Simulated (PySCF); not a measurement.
Zero-point energy (kcal/mol) of eight silicon and germanium compounds: PBE-D3(BJ) beside B3LYP-D3(BJ), computed with PySCF for isolated molecules in the bases named; differences from unrounded values. The eight are the first of their class met in an unordered collection, after screening for sound electronic states; none was chosen by its value. Each level has its own optimised geometry.

| molecule | basis | B3LYP-D3(BJ) | PBE-D3(BJ) | difference |
|---|---|---|---|---|
| CH₉FN₂Si₂, SMILES [SiH2](N[SiH2]N)CF | def2-SVP | 66.97 | 65.03 | -1.94 |
| CH₇ClN₂Si₂, SMILES N[Si@]1(Cl)NC[SiH2]1 | def2-SVP | 55.96 | 54.50 | -1.46 |
| CH5ClF2Si2, SMILES FC[Si@](F)([SiH3])Cl | def2-SVP | 37.64 | 36.46 | -1.18 |
| H7NO2Si2, SMILES N[Si@@H](O[SiH3])O | def2-SVP | 49.92 | 48.48 | -1.44 |
| C₂H₉FOSi₂, SMILES O[C@H]([SiH3])C[SiH2]F | def2-SVP | 65.88 | 63.85 | -2.03 |
| CH9ClOSi3, SMILES [SiH3][Si@H]([SiH2]Cl)OC | def2-SVP | 59.79 | 57.90 | -1.90 |
| Cl₂H₅NSi₂, SMILES [SiH]([SiH2]N)(Cl)Cl | def2-SVP | 35.00 | 34.06 | -0.93 |
| CH5Ge2N, SMILES [CH]1[GeH2][GeH2][N]=1 | def2-SVP | 31.63 | 30.61 | -1.02 |

PBE-D3(BJ) lies below B3LYP-D3(BJ) in 8 and above it in 0 of the eight; the mean signed difference is -1.49 and the largest -2.03 kcal/mol.
